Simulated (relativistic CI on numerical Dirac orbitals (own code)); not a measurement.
# Sensitivity of the levels of Rn¹¹⁺ to α and to the nuclear radius

Method of calculation: Dirac-Coulomb-Breit CI, KLI orbitals optimised for each configuration, derivatives by finite differences, unscaled Slater integrals, QED left out (own radial code, finite nucleus).

Configurations in the expansion (outside the closed core [Kr] 4d10 4f14): 5s2.5p6.5d7, 5s2.5p6.5d6.6s, 5s2.5p6.5d6.5f, 5s2.5p5.5d8, 5s2.5p6.5d5.6s2, 5s2.5p4.5d9, 5s.5p6.5d8, 5s2.5p6.5d6.6d. Levels of other configurations are missing.

With x = (α/α₀)² − 1 an excitation energy changes as ω = ω₀ + qx; K = 2q/ω₀ is the relative enhancement. Terms are leading LS components, so labels can repeat. The field-shift factor is F = δν/δ⟨r²⟩ for the transition from the lowest level.

Lowest level 5s2.5p6.5d7 4F_9/2.

```csv
Level,ω₀ (cm⁻¹),q (cm⁻¹),F (GHz/fm²)
5s2.5p6.5d7 2P_3/2,16123,-1071,0.267
5s2.5p6.5d7 2D_5/2,22689,4449,1.47
5s2.5p6.5d7 4F_7/2,34866,38260,3.84
5s2.5p6.5d7 4F_3/2,47099,38900,4.91
5s2.5p6.5d7 2G_9/2,49048,35040,3.85
5s2.5p6.5d7 4P_5/2,49591,40030,5.33
5s2.5p6.5d7 4P_1/2,53426,37300,4.25
5s2.5p6.5d7 2H_11/2,61887,36470,4.15
5s2.5p6.5d7 2G_7/2,65743,41000,5.4
5s2.5p6.5d7 2F_5/2,76121,33490,5.76
5s2.5p6.5d7 2D_5/2,83724,72310,8.11
5s2.5p6.5d7 4P_3/2,84942,72490,8.41
5s2.5p6.5d7 2P_1/2,94389,76630,7.81
```

At this charge energies of transitions that change n are usually good to better than 1 %, and those within a shell (Δn = 0) to a few per cent. Terms inside the open d or f shell come out 10 to 20 % too wide with unscaled integrals. Levels and lines within the n = 5 or 6 shells can be off by up to 10 % or somewhat more, and those that change n by about 2 %, since core polarisation is missing.

Which transition from the lowest level has the largest |K|?

5s2.5p6.5d7 4F_7/2 at 34866 cm⁻¹, K = 2.19.
